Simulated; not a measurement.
Reactions of CH₆GeO₂ (`C[O][GeH2][OH]`).

Program: an electronic-structure code. Geometries: PBE0-D4/def2-TZVP. ΔE: electronic, gas phase. CCSD(T)/CBS is the MP2 limit (def2-TZVPP, def2-QZVPP) plus CCSD(T) − MP2 in def2-TZVPP, frozen cores. This one scheme is used for every species, atoms too. Functionals use def2-TZVPP. No spin–orbit coupling; open shells (•) take unrestricted orbitals. Spin–orbit coupling would lower the free atoms: a little for Cl. For Br, Ga, Ge, Se outer-core shells are correlated without core-valence functions, so the limit isn't a true one: a few kJ/mol of doubt a bond, and 10 to 20 or more in all where bonds break to atoms. Scalar relativity is left out up to krypton. One conformer a species, not always the lowest.

```csv
reaction,B2PLYP (kJ/mol),PBE-D4 (kJ/mol)
`C[O][GeH2][OH]` + `C[SiH3]` → `C[SiH2][GeH2][OH]` + CH₃OH,34,12
`C[O][GeH2][OH]` + `C[SeH]` → `C[Se][GeH2][OH]` + CH₃OH,-27,-40
`C[O][GeH2][OH]` + NH₃ → `[NH2][GeH2][OH]` + CH₃OH,31,29
`C[O][GeH2][OH]` + `[OH][Ga]([Br])[O][SiH3]` → `C[O][Ga]([Br])[O][SiH3]` + `[OH][GeH2][OH]`,2,2
`C[O][GeH2][OH]` + CH₃SH → `C[S][GeH2][OH]` + CH₃OH,-10,-23
`C[O][GeH2][OH]` + Cl• → `C[O][GeH][OH]`• + HCl,-80,-110
`C[O][GeH2][OH]` + `[OH][GeH2][SH]` → `C[O][GeH2][SH]` + `[OH][GeH2][OH]`,-4,-5
`C[O][GeH2][OH]` + `C#N` → `C[O][GeH2][C]#N` + H₂O,18,14
```

Q: Give the CCSD(T)/CBS values in the same order. (Best estimate.)

A: the program gave: 28, -31, 29, 2, -14, -74, -4, 13 kJ/mol.

Largest T1 diagnostic: 0.015, for `C[O][GeH][OH]`•.

Wall-clock times of runs on species here: PBE0-D4/def2-TZVP vibrational analysis (16 runs), 0.8 s to 5.6 min each. They ran on 2 to 4 threads of various AMD EPYC, Arm Neoverse and Intel Xeon processors (where recorded), plus one NVIDIA H100 GPU for one of the runs. Some shared hosts and GPUs; development build.
